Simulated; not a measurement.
PBE against PBE0 for HfI4. Each level is taken at its own relaxed geometries (where no basis is named, def2-TZVP with def2 ECPs; DFT functionals carry a dispersion term only where D3 is named).

The structure compared is the lowest at PBE0 among those that both levels reach and that pass the checks made (modes over 15 cm⁻¹, clear bonding, no singlet with degenerate open orbitals and, where defined, T1 under 0.022 for singlets or 0.03 for open shells and <S²> within 0.1 of the pure value). Its geometry at PBE0:

```xyz
5

Hf     0.0000     0.0000     0.0000
I      2.0918    -0.6251    -1.5545
I      0.8431     0.4031     2.5119
I     -1.1628     2.2322    -0.9209
I     -1.7721    -2.0103    -0.0366
```
Charge 0, spin multiplicity 1.

| quantity | PBE | r2SCAN | B3LYP (VWN5) | PBE0 |
|---|---|---|---|---|
| mean I–Hf bond of the singlet (Å) | (withheld) | 2.687 | 2.705 | 2.680 |
| highest mode of the singlet (cm⁻¹) | (withheld) | 215 | 208 | 216 |
| harmonic zero-point energy of the singlet (kcal/mol) | (withheld) | 1.51 | 1.48 | 1.51 |

Problem. Estimate the withheld PBE values from the levels shown.

Solution. 
- mean I–Hf bond of the singlet (Å), PBE: 2.695
- highest mode of the singlet (cm⁻¹), PBE: 209
- harmonic zero-point energy of the singlet (kcal/mol), PBE: 1.46

PBE − PBE0: mean I–Hf bond of the singlet (Å) +0.014; highest mode of the singlet (cm⁻¹) -7; harmonic zero-point energy of the singlet (kcal/mol) -0.05.

Singlets are unrestricted at PBE, r2SCAN, B3LYP (VWN5), PBE0. Only some starts were tried; other isomers or loose complexes may lie lower. Multiplicity 3 is left out (borderline bonding at PBE). Multiplicity 5 is left out (unconverged or unlike at the two levels, or too high above the lowest end found). Modes are matched by rank, not by symmetry. 

PBE0 is itself an approximate functional, so these are differences between two approximations. Differences are taken before rounding.
Like structures have the same bonds, angles within 12° and torsions within 30°; open shells and d-metal species must also agree within 0.045 Å and 12 % in the top mode, and such a diatomic may not be both longer by over 0.015 Å and stiffer by over 3 % at one level, to screen out the grossest mismatches of electronic state.
Spin–orbit coupling is left out, which matters for heavy atoms.
Bonds are judged by distance (1.2 times the sum of covalent radii, 1.32 for bridging hydrogen, 1.5 where pieces are held stiffly; atoms across a flat four-ring of two O, N, S or halogen bridges, and doubly bridged s-block atoms, are not joined).
